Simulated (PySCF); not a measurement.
# Gas-phase XPS of `NC(=O)C1[SiH2]C[SiH2]1`, computed

Species: C3H9NOSi2.
Geometry (PBE0-D3(BJ)/def2-SVP, Å), atoms numbered from 1 in this order:
```xyz
16
C3H9NOSi2 angstrom
N      2.671   -0.527    0.185
C      1.409   -0.372   -0.286
O      1.130   -0.567   -1.463
C      0.362    0.055    0.692
Si    -1.216   -1.014    0.408
C     -1.932    0.258   -0.799
Si    -0.668    1.481   -0.096
H      2.910   -0.375    1.153
H      3.389   -0.818   -0.465
H      0.710    0.188    1.725
H     -0.960   -2.396   -0.090
H     -2.007   -1.078    1.677
H     -3.001    0.504   -0.748
H     -1.651   -0.012   -1.829
H      0.086    2.347   -1.048
H     -1.259    2.326    0.989
```

The calculation used delta-SCF UKS SCAN, pcX-2 on the ionised atom, pcseg-1 elsewhere, spin-free X2C (PySCF). Each binding energy is the total energy of the core-ionised species, with the hole localised on one atom, minus that of the ground state; both are solved self-consistently, so orbital relaxation is included.

Q: What binding energy does each computed site have?

A: 
```json
{"atom(s)": "Si5/Si7", "bonded to": "2 C and 2 H", "level": "Si 2p3/2", "binding energy (eV)": "106.53", "2p1/2 (eV)": "107.15", "above the level's lowest (eV)": "0.00", "count": "2"}
{"atom(s)": "C6", "bonded to": "2 H and 2 Si", "level": "C 1s", "binding energy (eV)": "289.48", "2p1/2 (eV)": "–", "above the level's lowest (eV)": "0.00", "count": "1"}
{"atom(s)": "C4", "bonded to": "C, H and 2 Si", "level": "C 1s", "binding energy (eV)": "289.78", "2p1/2 (eV)": "–", "above the level's lowest (eV)": "+0.30", "count": "1"}
{"atom(s)": "C2", "bonded to": "O (double bond), N and C", "level": "C 1s", "binding energy (eV)": "293.62", "2p1/2 (eV)": "–", "above the level's lowest (eV)": "+4.14", "count": "1"}
{"atom(s)": "N1", "bonded to": "C and 2 H", "level": "N 1s", "binding energy (eV)": "405.86", "2p1/2 (eV)": "–", "above the level's lowest (eV)": "0.00", "count": "1"}
{"atom(s)": "O3", "bonded to": "C (double bond)", "level": "O 1s", "binding energy (eV)": "536.55", "2p1/2 (eV)": "–", "above the level's lowest (eV)": "0.00", "count": "1"}
{"atom(s)": "Si5/Si7", "bonded to": "2 C and 2 H", "level": "Si 1s", "binding energy (eV)": "1846.34", "2p1/2 (eV)": "–", "above the level's lowest (eV)": "0.00", "count": "2"}
```

Lowest listed C 1s: C6, bonded to 2 H and 2 Si. Highest, 4.14 eV above it: C2, bonded to O (double bond), N and C. Summing the Pauling electronegativity differences to the bonded atoms, each weighted by its formal bond order, gives -2.00 for the lowest site and +2.27 for the highest; no listed site has a larger sum than the highest.

Q: Which photon energy gives electrons from C 1s of C2 a kinetic energy of 100 eV, and what is their de Broglie wavelength?

A: hν = 293.62 + 100 = 393.62 eV, recoil neglected; λ = 12.264 Å/√(E/eV) = 1.23 Å.

Q: Which effective nuclear charge Zeff reproduces each element's mean 1s value in the hydrogen-like formula E = 13.606 eV × Zeff²?

A: C (Z = 6): mean 291.0 eV, Zeff = 4.62, Z − Zeff = 1.38; N (Z = 7): mean 405.9 eV, Zeff = 5.46, Z − Zeff = 1.54; O (Z = 8): mean 536.6 eV, Zeff = 6.28, Z − Zeff = 1.72; Si (Z = 14): mean 1846.3 eV, Zeff = 11.65, Z − Zeff = 2.35. Means run over the listed sites, weighted by atom count.

Atoms equivalent by their bonding share one computed value, that of the first of them. Spin–orbit coupling isn't in the SCF: each 2p doublet comes from a relaxed spin-free hole plus a matrix of the shell (mean-field spin–orbit coupling and the ground-state 2p splitting), with 2p3/2 averaged over its two sublevels. 2p1/2 minus 2p3/2 (ligand field included): Si 0.62 eV. The structure is a single PBE0-D3(BJ)/def2-SVP conformer in the gas phase; no vibrational or solvent corrections.

The run took 60 s wall on one thread, AMD EPYC 9R45 (x86_64), on a shared host, and the process peaked at 0.75 GiB of memory.
